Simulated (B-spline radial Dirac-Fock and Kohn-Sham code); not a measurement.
**Compton profile of Ds⁷³⁺**

System: darmstadtium as Ds⁷³⁺, [Kr] 4d1 (predicted ground configuration).

Level of theory: the impulse approximation on relativistic Hartree-Fock (Dirac-Fock) wave functions, averaged over the configuration; a radial finite-basis atomic code. pz is in atomic units of momentum; subshell profiles are per electron, for a selection of subshells; open shells are spread over both j values by their weights.

```tsv
pz	J total	J 2s1/2	J 3d3/2	J 4p3/2	J 4d5/2
0	1.053	0.0199	0.0188	0.0521	0.0386
0.8	1.049	0.0198	0.0188	0.0521	0.0386
1	1.047	0.0198	0.0188	0.0521	0.0386
1.2	1.044	0.0198	0.0188	0.0521	0.0386
1.4	1.041	0.0198	0.0188	0.0520	0.0386
1.6	1.038	0.0198	0.0188	0.0520	0.0386
1.8	1.034	0.0198	0.0188	0.0519	0.0386
2	1.030	0.0197	0.0188	0.0518	0.0386
2.5	1.016	0.0197	0.0188	0.0513	0.0386
3	1.000	0.0196	0.0188	0.0506	0.0386
4	0.9583	0.0193	0.0188	0.0480	0.0384
5	0.9058	0.0190	0.0188	0.0437	0.0378
7	0.7815	0.0183	0.0187	0.0312	0.0348
10	0.6063	0.0168	0.0184	0.0133	0.0244
15	0.4302	0.0137	0.0166	0.00570	0.00720
20	0.3101	0.0103	0.0131	0.00480	0.00279
30	0.1493	0.00491	0.00583	0.000860	0.00217
40	0.07992	0.00197	0.00210	0.000444	0.000904
60	0.02932	0.000498	0.000268	0.000266	0.000104
100	0.007796	0.000400	9.75e-06	3.16e-05	2.65e-06
```

J(0) = 1.053. The 4p3/2 subshell gives the largest part, 20 %.

Mean momentum ⟨p⟩ by subshell (a.u.): 1s1/2 167, 2s1/2 59.0, 2p1/2 75.2, 2p3/2 51.3, 3s1/2 28.2, 3p1/2 33.4, 3p3/2 26.5, 3d3/2 31.5, 3d5/2 29.9, 4s1/2 16.9, 4p1/2 19.0, 4p3/2 16.4, 4d3/2 18.6, 4d5/2 18.0.

Values without a named source are computed, but for edge energies of neutral atoms, which are taken from tables.
